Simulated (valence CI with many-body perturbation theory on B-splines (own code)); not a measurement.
Rf I: calculated level list

Computed by relativistic CI+MBPT: four valence electrons over a frozen Dirac-Fock core [Rn] 5f14, a basis of 7 s, 7 p, 8 d, 6 f, 4 g, 1 h functions for each j, with the one-electron correlation potential Σ1 (screened to all orders), the two-electron term Σ2, the three-electron term Σ3, Breit, model QED; selected single and double excitations, second order for the rest, scaled by the run's own slope (own B-spline code, finite nucleus).

For open d shells near neutrality this method errs by about 400 cm⁻¹ on average, and by 1,000 to 3,000 in the worst levels. Among the levels kept, up to 440 cm⁻¹ of a level comes from second order outside the variational space, and about a tenth of that is noise between levels of different J, which matters for small intervals.

Levels 46 to 90 of 120, with energies above the lowest level, 6d2 7s2 3F_2. "Leading %" is the weight of the configuration and term that name the level; weights of strongly mixed levels are sums over their largest components and can fall short. Lifetimes count E1, E2, E3, M1 and M2 decay at the calculated energies, and are blank where another channel may lead or the interval is too uncertain; long ones can be off by a factor of two.

```tsv
No.	Configuration	Term	J	E (eV)	Leading %	Lifetime	g
46	6d3 7s	3G	4	3.985	49	5.54 μs	0.986
47	6d2 7s 7p	5P°	1	3.990	37	26.9 ns	1.900
48	6d3 7s	3D	1	4.023	32	21.2 ns	0.725
49	6d3 7s	5P	2	4.029	27	53.2 ns	1.239
50	6d2 7s 7p	5F°	4	4.099	48	196 ns	1.311
51	6d2 7s 7p	5D°	1	4.126	44	21.7 ns	1.351
52	6d2 7s 7p	5D°	2	4.138	44	29.6 ns	1.342
53	6d2 7s 7p	5D°	0	4.157	87	212 ns	
54	7s2 7p2	1D	2	4.166	29	30.5 ns	1.158
55	6d3 7s	3H	5	4.188	43	13.8 μs	1.145
56	6d2 7s 7p	3F°	2	4.262	25	24.2 ns	1.042
57	6d3 7s	3P	0	4.293	68	47.9 ns	
58	6d3 7s	3H	4	4.357	44	2.52 μs	0.937
59	6d2 7s 7p	3G°	3	4.360	40	53.2 ns	1.094
60	6d 7s2 8s	3D	3	4.366	34	30.6 ns	1.335
61	6d2 7s 7p	5D°	4	4.406	46	40.6 ns	1.330
62	6d3 7s	3F	2	4.412	39	74.9 ns	0.933
63	6d 7s2 8p	3D°	1	4.417	41	14.9 ns	0.749
64	6d 7s2 8p	3F°	2	4.425	43	59.5 ns	0.903
65	6d2 7s 7p	5G°	5	4.472	32	152 ns	1.278
66	6d2 7s 7p	5S°	2	4.480	38	70.1 ns	1.596
67	6d2 7s 7p	5D°	3	4.485	35	88.4 ns	1.188
68	6d2 7s 7p	3D°	1	4.499	43	21.0 ns	0.827
69	6d2 7s 7p	1S°	0	4.503	45	51.4 ns	
70	6d 7s2 8s	1D	2	4.522	33	13.1 ns	1.062
71	6d 7s 7p2	5F	1	4.560	33	37.5 ns	0.825
72	6d 7s2 8s	3D	3	4.592	39	15.9 ns	1.275
73	6d 7s2 8p	3D°	2	4.611	31	52.6 ns	1.165
74	6d2 7s 7p	3H°	4	4.612	31	230 ns	1.046
75	6d 7s2 8p	3F°	3	4.619	24	13.5 ns	1.092
76	6d 7s2 7d	1P	1	4.633	25	14.3 ns	1.008
77	6d 7s2 8p	3P°	1	4.650	54	52.4 ns	1.268
78	6d 7s2 7d	3G	3	4.651	52	8.17 ns	0.856
79	6d3 7s	3H	6	4.653	93	239 μs	1.167
80	6d 7s2 8p	3P°	0	4.666	81	56.9 ns	
81	6d 7s2 7d	3F	2	4.715	54	11.7 ns	0.798
82	6d 7s2 7d	3D	1	4.717	33	14.6 ns	0.939
83	6d 7s2 7d	3F	3	4.725	31	12.8 ns	1.022
84	6d2 7s 7p	5G°	6	4.727	91	1.99 μs	1.325
85	6d2 7s 7p	3G°	3	4.734	26	5.92 ns	1.012
86	6d3 7s	3P	2	4.752	18	37.3 ns	1.122
87	6d 7s2 7d	3G	4	4.764	45	13.5 ns	1.053
88	6d 7s2 7d	3D	2	4.775	30	12.4 ns	1.182
89	6d 7s2 7d	3S	1	4.788	22	14.2 ns	1.426
90	6d3 7s	3H	5	4.788	46	4.69 μs	1.125
```

Names give the largest LS component (configuration and term), which can be under half, so a name can repeat, a term be missing and a line seem to break the LS rules; names also repeat where a configuration has a term twice.

Where two levels of one J and parity lie close, their mixing, g and order are uncertain.

The calculation behind this took 17 min (wall time) on one thread of Intel Xeon at 2.3 GHz. The host was shared with other jobs.
